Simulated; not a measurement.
A set of 12 reactions (redistribution), with CCSD(T)/CBS values in kJ/mol:

```
                                                                                         reaction      ΔE
                    `C[O][Y]([NH2])[Cl]` + `C[O][Sn][OH]` → `C[O][Y]([Cl])[O]C` + `[NH2][Sn][OH]`   -46.8
              `[CH3][SnH2][AlH2]` + `C/C(O)=N\[SiH3]` → `[CH3][SnH]([OH])[AlH2]` + `C/C=N\[SiH3]`    -9.9
                    `NB(N)S` + `[SiH3][SiH2][SiH2][SiH3]` → `NB(S)[SiH2][SiH3]` + `N[SiH2][SiH3]`    61.9
                                            `CO[SiH2]BO` + `N=C[SeH]` → `CO[SiH2][SeH]` + `N=CBO`  -131.1
      `[SiH3][CH](Cl)[AlH][SH]` + `[NH2][AlH][Br]` → `[SH][AlH][Br]` + `[NH2][AlH][CH]([SiH3])Cl`     9.9
  `Cl[SiH2][O][GeH3]` + `[CH3][Al]([CH3])[CH2]O` → `O[SiH2][O][GeH3]` + `[CH3][Al]([CH3])[CH2]Cl`   -67.7
                            `B[SiH2]C#N` + `[CH3][InH][CH2]Br` → `B[SiH2]CBr` + `[CH3][InH][C]#N`   -16.3
            `[CH3][In]([Cl])[SeH]` + `C#[C][GeH2][F]` → `[CH3][In]([F])[SeH]` + `C#[C][GeH2][Cl]`    40.9
                    `FC[SiH2][SiH2]F` + `C[SiH2]OB[SiH3]` → `C[SiH2][SiH2][SiH2]F` + `FCOB[SiH3]`   113.1
                 `COB(S)Cl` + `[OH][Zr]([OH])([F])[SeH]` → `COB(O)S` + `[OH][Zr]([F])([Cl])[SeH]`   -67.3
`[SiH3][CH2][GeH2][Cl]` + `CN([SiH2]Cl)[SiH2]Cl` → `C[N]([SiH2]Cl)[GeH2][Cl]` + `[SiH3]C[SiH2]Cl`    33.8
                                        `COB(S)Cl` + `CC#C[SiH2]Cl` → `CC#CB(S)Cl` + `CO[SiH2]Cl`    13.4
```

Gas-phase electronic energies from the program, PBE0-D4/def2-TZVP geometries. CCSD(T)/CBS is the MP2 limit (def2-TZVPP, def2-QZVPP) plus CCSD(T) − MP2 in def2-TZVPP, frozen cores. This one scheme is used for every species. Double bonds are as drawn, so ΔE can hold a change between cis and trans. DFT in def2-TZVPP. B3LYP here is the variant with VWN-RPA as its local correlation; programs differ in this. def2 core potentials past Kr. For Br, Ge, In, Se, Sn, Y, Zr outer-core shells are correlated without core-valence functions, which leaves a few kJ/mol of doubt a bond. Scalar relativity is left out up to krypton. Each species was taken in one conformer, which may not be the lowest. Close contacts that the SMILES don't draw, and that count in the energies: Al···Cl 2.52 Å in `[SiH3][CH](Cl)[AlH][SH]`; Cl···Al 2.50 Å in `[CH3][Al]([CH3])[CH2]Cl`; Br···In 3.07 Å in `[CH3][InH][CH2]Br`.

(1) Give the mean, mean absolute and largest difference (level minus CCSD(T)/CBS, kJ/mol) for: PBE-D4, r2SCAN-D4, PBE0-D4, B3LYP-D4, ωB97X-V, r2SCAN, PBE0, B3LYP, HF/def2-TZVPP, MP2/def2-TZVPP, HF/def2-QZVPP, HF/CBS(def2), MP2/CBS(def2), CCSD/CBS(def2). (Estimate.)

The largest T1 diagnostic in the set is 0.017, for `C[O][Sn][OH]` (customary mark 0.02).

CCSD(T)/CBS is a level of theory with its own doubt, and the functionals carry their triple-zeta basis error, so these figures describe this set and don't rank the functionals.

Answers

(1) Computed: 
```tsv
level	mean	mean absolute	largest
PBE-D4	1.7	8.2	-25.1
r2SCAN-D4	1.4	4.9	16.5
PBE0-D4	1.4	6.5	20.4
B3LYP-D4	1.3	3.5	12.5
ωB97X-V	1.2	4.6	14.6
r2SCAN	1.3	4.8	16.3
PBE0	1.2	6.6	20.1
B3LYP	0.9	4.1	12.5
HF/def2-TZVPP	-0.2	8.6	-15.8
MP2/def2-TZVPP	0.3	2.8	6.6
HF/def2-QZVPP	-0.4	8.6	17.8
HF/CBS(def2)	-0.4	8.6	18.2
MP2/CBS(def2)	0.1	2.7	9.2
CCSD/CBS(def2)	0.1	1.5	4.2
```

Wall times of runs on species here (5 to 14 atoms): PBE-D4/def2-TZVPP single point (47 runs), 0.95 to 19 s each on 2 to 4 threads, plus one NVIDIA H100 GPU for 4 of the runs; B3LYP-D4/def2-TZVPP single point (47 runs), 1.2 to 26 s each on 2 to 4 threads, plus one NVIDIA H100 GPU for 4 of the runs; wB97X-V/def2-TZVPP single point (47 runs), 2.9 to 37 s each on 2 to 4 threads, plus one NVIDIA H100 GPU for 4 of the runs; MP2/def2-QZVPP single point (42 runs), 4.1 to 59 s each on 2 to 4 threads, plus one NVIDIA H100 GPU for 6 of the runs; PBE0-D4/def2-TZVP relaxation (47 runs), 8.5 s to 6.6 min each on 2 to 4 threads, plus one NVIDIA H100 GPU for 7 of the runs; CCSD(T)/def2-TZVPP single point (47 runs), 3.9 s to 10 min each on 2 to 4 threads, plus one NVIDIA H100 GPU for 11 of the runs. They ran on various AMD EPYC, Arm Neoverse and Intel Xeon processors (where recorded). Some hosts and some GPUs were shared, so the times are rough. The program was a development build.
